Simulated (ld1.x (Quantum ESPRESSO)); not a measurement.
**Fr (Z = 87): variants of one TM potential**

Base potential:

francium, norm-conserving Troullier–Martins (Kleinman–Bylander form), made with ld1.x (Quantum ESPRESSO) 7.5 (PBE, scalar-relativistic). Core [Xe] 4f14 5d10 6s2, reference 6p6 6d0 7s0 7p0 (charge +1). Waves: 7s (bound, empty): rc 4.20 bohr; 6p (bound): rc 2.40 bohr; 6d (bound, empty): rc 4.20 bohr. Local part: all-electron potential smoothed inside 4.05 bohr (lloc = -2). Core correction: Bessel-smoothed model core inside 1.45 bohr.

Cutoffs, loose and tight: the cutoffs (Ry, on a coarse ladder) from which the occupation-weighted sum of valence levels, in a spherical-Bessel basis at the reference potential, stays within 10 and 1 mRy of its value at 400 Ry. They do not see the model core or the augmentation charge, which bear on the density cutoff. Test errors are all-electron minus pseudo excitation energies from the reference, over the configurations 6p6 6d0 7s1 7p0; 6p6 6d0 7s0.5 7p0; 6p6 6d0 7s0 7p1; 6p6 6d1 7s0 7p0; 6p5 6d0 7s1 7p0; 6p6 6d0.5 7s0.5 7p0. A dash means not determined; rows that change the core or the reference have their own tests. The largest error is taken over the tests solved by every variant that gives reliable tests at all: 6p6 6d0 7s0 7p1; 6p6 6d0 7s0.5 7p0; 6p6 6d0 7s1 7p0; 6p6 6d0.5 7s0.5 7p0; 6p6 6d1 7s0 7p0.

A true bound ghost makes a file unfit for plane-wave use even where its test errors are small: the radial tests pick states by their node count and pass the ghost by. Where a test does run into it, the solver fails or the error is huge.

| change | outcome | cutoff, loose | cutoff, tight | bound ghosts | largest test error (meV) |
| --- | --- | --- | --- | --- | --- |
| base | generated | 18 Ry | 35 Ry | none | -40 |
| local potential all-electron potential smoothed inside 1.86 bohr (lloc = -2) | generated | 18 Ry | 35 Ry | s | +6.8 |
| local potential all-electron potential smoothed inside 2.28 bohr (lloc = -2) | generated | 18 Ry | 35 Ry | s | +2.8 |
| local potential all-electron potential smoothed inside 2.94 bohr (lloc = -2) | generated | 18 Ry | 35 Ry | s | -21 |
| local potential all-electron potential smoothed inside 3.62 bohr (lloc = -2) | generated | 18 Ry | 35 Ry | s | -14 |
| local potential all-electron potential smoothed inside 4.00 bohr (lloc = -2) | generated | 18 Ry | 35 Ry | none | -34 |
| local potential all-electron potential smoothed inside 4.64 bohr (lloc = -2) | generated | 18 Ry | 35 Ry | none | -67 |

Reading the sweep of the rcloc (base included, trends over the rows without a ghost): Bound ghosts are found at 1.86, 2.28, 2.94, 3.62 bohr.

Timing: 7 timed runs behind this took 1.8 to 2.4 s of wall time each (median 2 s), on one thread (processor not recorded).
